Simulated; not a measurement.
# Isomers

Structures of C$_{2}$H$_{2}$AlO, doublet, relaxed at PBE0-D4/def2-TZVP (vibrations not checked; lower isomers may exist, and structures with a doubtful reference or unclear bonds are left out). Computed with an electronic-structure code (basis: def2-TZVPP); correlated methods freeze the cores; orbitals are unrestricted. B3LYP uses VWN-RPA correlation.

Question: Rank them by CCSD(T) energy, lowest first, and give each one's height above the lowest. Links in brackets join atoms within 1.22 times the sum of their covalent radii (1.1 for two metals). (To be estimated.)
A.
C₂H₂AlO ([CH][C][O][AlH])
```
6
angstrom
C 1.8759 -0.1881 0.5058
C 0.7514 0.0478 0.1563
O -0.4380 0.3220 -0.2226
Al -2.0008 -0.4063 -0.3114
H 2.8727 -0.3886 0.8123
H -3.0612 0.6131 -0.9404
```
B.
C₂H₂AlO ([CH2][C]1[O][Al]1)
```
6
angstrom
C 0.5732 0.7116 0.3891
C -0.1831 -0.2261 -0.1332
O -0.8282 -1.3083 0.1422
Al -1.3423 -1.3820 -1.6248
H 0.8288 0.6846 1.4466
H 0.9516 1.5203 -0.2199
```
C.
C₂H₂AlO ([OH][C]1[CH][Al]1)
```
6
angstrom
C 1.0714 -0.8068 0.4548
C 0.0651 0.0890 0.1914
O 0.1989 1.4084 0.0207
Al -0.5742 -1.6774 0.3579
H 2.1303 -0.5837 0.5654
H -0.6677 1.7891 -0.1503
```
D.
C₂H₂AlO ([C][C][O][AlH2])
```
6
angstrom
C 1.8065 -2.0557 1.0529
C 1.0534 -1.0531 0.7838
O 0.2954 -0.1317 0.4102
Al -0.7816 0.8333 -0.5211
H -1.1614 0.2525 -1.9269
H -1.2123 2.1546 0.2012
```

Answer: By the calculation: B (0.00 kcal/mol), A (11.41 kcal/mol), C (23.97 kcal/mol), D (57.26 kcal/mol). Heights count from the lowest.

Question: Do PBE-D4, r2SCAN-D4, PBE0-D4, B3LYP-D4, wB97M-V, HF, MP2 give the same order? (A judgement: the text doesn't fix the answer.)

Answer: Computed: All do.

No T1 diagnostic of these runs exceeds 0.034. ⟨S²⟩ of the unrestricted Hartree–Fock references: 0.76 to 0.90 (a pure state has 0.75). The unrestricted reference is spin-contaminated, which hurts MP2 most.

For scale, one of the runs: CCSD(T)/def2-TZVPP, 163 basis functions, launched by `dft run in.yaml --threads 2 --pin off --events-out ev --progress --plain --max-ram 4352MiB`. The run took 2.6 min on 2 CPU threads of an Arm Neoverse N1 (shared host), with 3 GiB of host memory at its peak.
